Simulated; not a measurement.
imidazole (C$_{3}$H$_{4}$N$_{2}$), singlet, geometry from GFN2-xTB, atoms displaced at random by about 0.02 Å a coordinate. Base run: PBE/def2-SVP.

Here is a job for the program.
Input:
```yaml
crystal:
  periodic: [false, false, false]
  atoms:
    - {symbol: C, position_ang: [-0.89277453, -0.75679763, 0.06200274]}
    - {symbol: C, position_ang: [-0.97108322, 0.57034856, -0.23879906]}
    - {symbol: N, position_ang: [0.31942933, 1.06902334, -0.20552170]}
    - {symbol: C, position_ang: [1.09793962, -0.01276471, 0.16424273]}
    - {symbol: N, position_ang: [0.41055511, -1.12763992, 0.31776495]}
    - {symbol: H, position_ang: [-1.65760230, -1.48070029, 0.07583042]}
    - {symbol: H, position_ang: [-1.76668967, 1.21224509, -0.47342681]}
    - {symbol: H, position_ang: [0.58707938, 1.97587692, -0.33847709]}
    - {symbol: H, position_ang: [2.15623994, 0.08248182, 0.25456285]}
basis:
  gaussian:
    orbitals: def2-SVP
hamiltonian:
  xc: pbe
relax: {}
```

The base run was repeated with changes; each row names its change, and settings that it needs were set with it.

| change | ΔE vs base (kJ/mol) | optimiser steps | core-seconds (rough) |
|---|---|---|---|
| base | 0.00 | 7 | 20 |
| relax = f_tol: 0.1 | 0.01 | 5 | 20 |
| relax = f_tol: 0.0005 | 0.00 | 8 | 30 |
| relax = f_tol: 0.05 | 0.00 | 5 | 20 |
| relax = escape_saddle: false | 0.00 | 7 | 30 |
| relax = max_displacement: 0.5 | 0.00 | 6 | 20 |
| relax = max_displacement: 0.02 | 0.00 | 7 | 30 |
